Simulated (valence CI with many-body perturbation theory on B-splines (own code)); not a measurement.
**Ra⁷³⁺: electric-dipole lines**

Method: valence CI with perturbative core correlation (CI+MBPT): five valence electrons over a frozen Dirac-Fock core [Ne], a basis of 9 s, 9 p, 8 d, 6 f, 3 g, 1 h functions for each j, with the one-electron correlation potential Σ1, the two-electron term Σ2, the three-electron term Σ3, Breit, model QED; selected CI, second order for the rest (own B-spline code, finite nucleus).

The last digits are not significant, and no measured levels were compared; by estimate large intervals hold to a few tenths of a per cent, small ones and those within an open d or f shell to about a per cent. Among the levels kept, up to 620 cm⁻¹ of a level comes from second order outside the variational space, and about a tenth of that is noise between levels of different J, which matters for small intervals.

Lines 101 to 150 of 205 in falling wavelength, among levels below 1663.6 eV, chosen from the strongest by gf and those to the six lowest levels. Wavelengths and rates use the calculated energies. Electric multipoles are in the length gauge, E1 and E2 with the static RPA response of the core. Weak lines are less certain than strong ones. Lines between different terms over intervals too small for the method are left out, as are lines whose strength nearly cancels. The highest levels of a list are the least certain.

Levels are named by their leading jj configuration (3d3/2^4 stands for four electrons in 3d with j = 3/2), which in mixed levels can hold well under half, so a name can repeat and another be missing. Letters in brackets count levels of one name in rising energy.

| λ vac (nm) | Upper | Lower | A (s⁻¹) | S (a.u.) with core polarisation | S without |
| --- | --- | --- | --- | --- | --- |
| 2.619 | (3s 3p1/2^2 3p3/2 3d5/2) J=5/2 [b] | (3s^2 3p1/2 3p3/2 3d3/2) J=3/2 [a] | 3.10e+10 | 1.65e-03 | 1.67e-03 |
| 2.614 | (3s^2 3p1/2 3d3/2 3d5/2) J=7/2 [a] | (3s^2 3p1/2 3p3/2 3d3/2) J=7/2 | 1.45e+11 | 1.02e-02 | 1.03e-02 |
| 2.590 | (3s^2 3p1/2 3d3/2 3d5/2) J=5/2 [b] | (3s^2 3p1/2 3p3/2 3d3/2) J=3/2 [b] | 5.95e+11 | 3.06e-02 | 3.09e-02 |
| 2.585 | (3s 3p1/2^2 3p3/2 3d5/2) J=5/2 [b] | (3s^2 3p1/2 3p3/2 3d3/2) J=5/2 [a] | 3.22e+10 | 1.65e-03 | 1.66e-03 |
| 2.584 | (3s^2 3p1/2 3d3/2 3d5/2) J=5/2 [a] | (3s^2 3p1/2 3p3/2 3d3/2) J=7/2 | 3.72e+10 | 1.90e-03 | 1.92e-03 |
| 2.573 | (3s^2 3p1/2 3p3/2 3d5/2) J=3/2 [a] | (3s^2 3p1/2 3p3/2^2) J=3/2 | 4.26e+11 | 1.43e-02 | 1.45e-02 |
| 2.551 | (3s 3p1/2^2 3p3/2 3d5/2) J=5/2 [a] | (3s 3p1/2^2 3p3/2^2) J=5/2 | 4.55e+11 | 2.24e-02 | 2.26e-02 |
| 2.551 | (3s^2 3p1/2 3p3/2 3d5/2) J=5/2 [a] | (3s^2 3p1/2 3p3/2^2) J=3/2 | 1.61e+11 | 7.90e-03 | 7.98e-03 |
| 2.550 | (3s^2 3p1/2^2 3d5/2) J=5/2 | (3s^2 3p1/2^2 3p3/2) J=3/2 | 6.42e+11 | 3.15e-02 | 3.18e-02 |
| 2.538 | (3s^2 3p1/2 3d3/2 3d5/2) J=5/2 [a] | (3s^2 3p1/2 3p3/2 3d3/2) J=3/2 [a] | 4.42e+11 | 2.14e-02 | 2.16e-02 |
| 2.537 | (3s^2 3p1/2 3p3/2 3d5/2) J=3/2 [b] | (3s^2 3p1/2 3p3/2^2) J=1/2 | 6.55e+11 | 2.11e-02 | 2.13e-02 |
| 2.535 | (3s 3p1/2^2 3p3/2 3d5/2) J=1/2 | (3s 3p1/2^2 3p3/2^2) J=1/2 | 6.79e+11 | 1.09e-02 | 1.10e-02 |
| 2.535 | (3s^2 3p1/2 3d3/2 3d5/2) J=7/2 [a] | (3s^2 3p1/2 3p3/2 3d3/2) J=5/2 [a] | 5.46e+11 | 3.51e-02 | 3.55e-02 |
| 2.529 | (3s^2 3p1/2 3d3/2 3d5/2) J=3/2 [b] | (3s^2 3p1/2 3p3/2 3d3/2) J=3/2 [b] | 1.60e+11 | 5.10e-03 | 5.15e-03 |
| 2.525 | (3s^2 3p1/2 3d3/2 3d5/2) J=9/2 | (3s^2 3p1/2 3p3/2 3d3/2) J=7/2 | 6.96e+11 | 5.53e-02 | 5.58e-02 |
| 2.516 | (3s^2 3p1/2 3p3/2 3d5/2) J=1/2 | (3s^2 3p1/2 3p3/2^2) J=1/2 | 9.07e+11 | 1.43e-02 | 1.44e-02 |
| 2.513 | (3s^2 3p1/2 3p3/2 3d5/2) J=5/2 [b] | (3s^2 3p1/2 3p3/2^2) J=5/2 | 2.71e+11 | 1.27e-02 | 1.29e-02 |
| 2.512 | (3s^2 3p1/2 3d3/2 3d5/2) J=3/2 [b] | (3s^2 3p1/2 3p3/2 3d3/2) J=1/2 [b] | 4.93e+11 | 1.54e-02 | 1.56e-02 |
| 2.508 | (3s 3p1/2^2 3p3/2 3d5/2) J=7/2 [a] | (3s 3p1/2^2 3p3/2^2) J=5/2 | 6.99e+11 | 4.35e-02 | 4.40e-02 |
| 2.506 | (3s^2 3p1/2 3d3/2 3d5/2) J=5/2 [a] | (3s^2 3p1/2 3p3/2 3d3/2) J=5/2 [a] | 3.11e+11 | 1.45e-02 | 1.47e-02 |
| 2.504 | (3s 3p1/2^2 3p3/2 3d5/2) J=3/2 [b] | (3s 3p1/2^2 3p3/2^2) J=1/2 | 5.29e+11 | 1.64e-02 | 1.66e-02 |
| 2.502 | (3s^2 3p1/2 3d3/2 3d5/2) J=3/2 [a] | (3s^2 3p1/2 3p3/2 3d3/2) J=3/2 [a] | 4.47e+11 | 1.38e-02 | 1.40e-02 |
| 2.495 | (3s^2 3p1/2 3d3/2 3d5/2) J=3/2 [a] | (3s^2 3p1/2 3p3/2 3d3/2) J=1/2 [a] | 2.89e+11 | 8.86e-03 | 8.96e-03 |
| 2.494 | (3s^2 3p1/2 3p3/2 3d5/2) J=7/2 [b] | (3s^2 3p1/2 3p3/2^2) J=5/2 | 1.16e+12 | 7.11e-02 | 7.18e-02 |
| 2.492 | (3s 3p1/2^2 3p3/2 3d5/2) J=5/2 [b] | (3s 3p1/2^2 3p3/2^2) J=3/2 | 9.69e+11 | 4.44e-02 | 4.49e-02 |
| 2.491 | (3s^2 3p1/2 3d3/2 3d5/2) J=5/2 [b] | (3s^2 3p1/2 3p3/2 3d3/2) J=5/2 [b] | 8.44e+10 | 3.86e-03 | 3.90e-03 |
| 2.483 | (3s^2 3p1/2 3d3/2 3d5/2) J=1/2 | (3s^2 3p1/2 3p3/2 3d3/2) J=3/2 [a] | 1.85e+11 | 2.80e-03 | 2.83e-03 |
| 2.483 | (3s 3p1/2^2 3p3/2 3d5/2) J=3/2 [a] | (3s 3p1/2^2 3p3/2^2) J=5/2 | 1.14e+11 | 3.43e-03 | 3.47e-03 |
| 2.476 | (3s^2 3p1/2 3d3/2 3d5/2) J=1/2 | (3s^2 3p1/2 3p3/2 3d3/2) J=1/2 [a] | 7.16e+11 | 1.07e-02 | 1.08e-02 |
| 2.474 | (3s^2 3p1/2 3d3/2 3d5/2) J=7/2 [b] | (3s^2 3p1/2 3p3/2 3d3/2) J=5/2 [b] | 7.80e+11 | 4.66e-02 | 4.71e-02 |
| 2.473 | (3s 3p1/2^2 3p3/2 3d5/2) J=3/2 [b] | (3s 3p1/2^2 3p3/2^2) J=3/2 | 7.70e+10 | 2.30e-03 | 2.32e-03 |
| 2.471 | (3s^2 3p1/2 3d3/2 3d5/2) J=3/2 [a] | (3s^2 3p1/2 3p3/2 3d3/2) J=5/2 [a] | 1.05e+11 | 3.12e-03 | 3.16e-03 |
| 2.444 | (3s^2 3p1/2 3p3/2 3d5/2) J=5/2 [b] | (3s^2 3p1/2 3p3/2^2) J=3/2 | 1.26e+12 | 5.43e-02 | 5.49e-02 |
| 2.440 | (3s^2 3p1/2 3p3/2 3d5/2) J=3/2 [b] | (3s^2 3p1/2 3p3/2^2) J=5/2 | 1.21e+11 | 3.47e-03 | 3.50e-03 |
| 2.415 | (3s 3p1/2^2 3p3/2 3d5/2) J=7/2 [b] | (3s 3p1/2^2 3p3/2^2) J=5/2 | 3.64e+11 | 2.02e-02 | 2.04e-02 |
| 2.386 | (3s^2 3p1/2 3d3/2 3d5/2) J=3/2 [a] | (3s 3p1/2^2 3p3/2^2) J=3/2 | 5.66e+10 | 1.52e-03 | 1.53e-03 |
| 2.375 | (3s^2 3p1/2 3p3/2 3d5/2) J=3/2 [b] | (3s^2 3p1/2 3p3/2^2) J=3/2 | 2.33e+07 | 6.15e-07 | 6.16e-07 |
| 2.369 | (3s^2 3p1/2 3p3/2^2) J=3/2 | (3s^2 3p1/2^2 3d3/2) J=3/2 | 1.31e+05 | 3.45e-09 | 3.25e-09 |
| 2.356 | (3s^2 3p1/2 3p3/2 3d5/2) J=1/2 | (3s^2 3p1/2 3p3/2^2) J=3/2 | 1.13e+11 | 1.46e-03 | 1.47e-03 |
| 2.339 | (3s 3p1/2^2 3p3/2 3d5/2) J=5/2 [b] | (3s 3p1/2^2 3p3/2^2) J=5/2 | 4.23e+10 | 1.60e-03 | 1.62e-03 |
| 2.323 | (3s 3p1/2^2 3p3/2 3d5/2) J=3/2 [b] | (3s 3p1/2^2 3p3/2^2) J=5/2 | 4.02e+10 | 9.95e-04 | 1.01e-03 |
| 2.307 | (3s^2 3p1/2 3p3/2^2) J=5/2 | (3s^2 3p1/2^2 3d3/2) J=3/2 | 1.90e+09 | 6.92e-05 | 7.01e-05 |
| 2.235 | (3s^2 3p1/2 3d3/2 3d5/2) J=7/2 [b] | (3s^2 3p1/2 3p3/2 3d3/2) J=5/2 [a] | 2.40e+10 | 1.06e-03 | 1.07e-03 |
| 2.227 | (3s^2 3p1/2 3p3/2^2) J=1/2 | (3s^2 3p1/2^2 3d3/2) J=3/2 | 9.71e+07 | 1.06e-06 | 1.07e-06 |
| 1.590 | (3s 3p1/2^2 3d3/2^2) J=3/2 | (3s^2 3p1/2 3p3/2^2) J=1/2 | 1.72e+07 | 1.36e-07 | 1.38e-07 |
| 1.551 | (3s 3p1/2^2 3d3/2^2) J=3/2 | (3s^2 3p1/2 3p3/2^2) J=5/2 | 4.91e+07 | 3.62e-07 | 3.66e-07 |
| 1.526 | (3s 3p1/2^2 3d3/2^2) J=5/2 | (3s^2 3p1/2 3p3/2^2) J=5/2 | 5.28e+06 | 5.56e-08 | 5.64e-08 |
| 1.524 | (3s 3p1/2^2 3d3/2^2) J=3/2 | (3s^2 3p1/2 3p3/2^2) J=3/2 | 2.01e+05 | 1.41e-09 | 1.42e-09 |
| 1.500 | (3s 3p1/2^2 3d3/2^2) J=5/2 | (3s^2 3p1/2 3p3/2^2) J=3/2 | 1.35e+08 | 1.35e-06 | 1.37e-06 |
| 1.475 | (3s 3p1/2^2 3p3/2 3d3/2) J=5/2 [a] | (3s^2 3p1/2^2 3d5/2) J=5/2 | 4.75e+08 | 4.51e-06 | 4.55e-06 |

Time and hardware: the run behind this needed 5.6 min on one thread of AMD EPYC 7R43 (Zen 3). The host was shared with other jobs, which can slow a run.
